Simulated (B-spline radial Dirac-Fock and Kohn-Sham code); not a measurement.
## How the binding energies of Am⁷⁶⁺ add up

System: Am⁷⁶⁺ in the configuration [Ar] 3d1; nuclear rms radius 5.9048 fm (A = 243).

Input file task.json (cfg lists n, l and occupation; rrms is the nuclear radius in fm):

```json
{"items": [{
  "Z": 95,
  "q": 76,
  "cfg": [[1, 0, 2], [2, 0, 2], [2, 1, 6], [3, 0, 2], [3, 1, 6], [3, 2, 1]],
  "A": 243,
  "rrms": 5.9048,
  "do": ["binding"]
}]}
```

Run with: `python xray_run.py task.json out`

Model: ΔSCF Dirac-Fock with Breit, self-energy and vacuum polarisation, finite nucleus, configuration average. Program: an atomic code on a B-spline grid. Correlation and solid-state effects are left out. Energies are counted from the vacuum level.

All terms are in eV, carry their sign (relaxation lowers the binding energy) and add up to the binding energy; ⟨r⟩ is the mean radius of the orbital in the initial state.

```csv
subshell,−ε (Koopmans),relaxation,Gaunt,retardation,QED,binding energy,⟨r⟩ (bohr)
K (1s),132539.9,-44.19,-597.20,58.21,-288.05,131668.7,0.013
L1 (2s),30427.2,-10.61,-73.62,5.58,-49.65,30298.9,0.053
L2 (2p1/2),29626.4,-14.40,-118.68,9.25,-5.04,29497.5,0.043
L3 (2p3/2),25059.3,-10.35,-71.98,16.82,-7.04,24986.8,0.053
M1 (3s),11867.4,-1.39,-18.23,1.85,-13.11,11836.5,0.133
M2 (3p1/2),11538.5,-1.82,-29.24,2.61,-1.93,11508.1,0.124
M3 (3p3/2),10332.2,-1.28,-18.32,4.96,-2.37,10315.2,0.140
"M4,5 (3d)",9820.2,-1.70,-9.89,2.03,0.18,9810.8,0.124
```

For the deepest level, K (1s), the Breit terms make up -0.409 % of the binding energy, QED -0.219 % and orbital relaxation -0.034 %.

Spin-orbit splittings: 2p 4510.8 eV, 3p 1192.9 eV.

Going to the tabulated ground configuration of the next ion removes an electron from M4,5 (3d), computed at 9810.8 eV. NIST lists 9960 ± 110 eV as the ionisation energy of this species (theoretical), +149.20 eV from the computed value. Where a p, d or f shell is open in either ion the computed value averages over both j values and all terms, while the table refers to the lowest levels; that difference holds spin-orbit splitting (largest in heavy or highly charged ions), term energies where several electrons share open shells, and correlation, and it can reach 10 % or more.
